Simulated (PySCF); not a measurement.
In(H)(Cl)2(HOMe) (CH5Cl2InO), SMILES OC.[Cl][InH][Cl] (of its parts, which are bonded in the computed structure), neutral, multiplicity 1. Atoms are numbered in the order given.

```xyz
10

In    -0.5501     0.4147     0.1286
H     -2.0952     0.7372     0.7701
Cl     1.4637     0.9745     1.2342
Cl    -0.1653     0.1214    -2.2114
C      0.8260    -2.4883     0.9527
O     -0.1561    -1.8587     0.1362
H      0.9363    -3.5424     0.6590
H      0.4655    -2.4459     1.9880
H      1.7932    -1.9670     0.8943
H      0.0772    -1.9356    -0.8056
```
Charge 0, spin multiplicity 1.

Coordinates come from a PBE0-D3(BJ)/def2-SVP optimisation. The def2 effective core potentials stand for the cores of In; spin–orbit coupling is left out.

These are M06-2X/def2-TZVP run with PySCF values and carry that method's errors.

ESP charges are fitted to the potential on shells at 1.4 to 2.0 van der Waals radii. Atomic charges (e):

| atom | Löwdin | Mulliken | ESP fit |
|---|---|---|---|
| In1 | -0.16 | 0.80 | 0.71 |
| H2 | -0.09 | -0.05 | -0.14 |
| Cl3 | [?] | -0.43 | -0.35 |
| Cl4 | [?] | -0.45 | -0.38 |
| C5 | -0.34 | -0.25 | -0.14 |
| O6 | [?] | -0.48 | -0.45 |
| H7 | 0.11 | 0.15 | 0.12 |
| H8 | 0.12 | 0.16 | 0.15 |
| H9 | 0.12 | 0.18 | 0.10 |
| H10 | [?] | 0.36 | 0.39 |

**Question.** Some entries are withheld; supply them. (Estimate from the structure and the level; the computed values follow.)

**Answer.** 
- Cl3, Löwdin: 0.01
- Cl4, Löwdin: -0.02
- O6, Löwdin: 0.04
- H10, Löwdin: 0.20
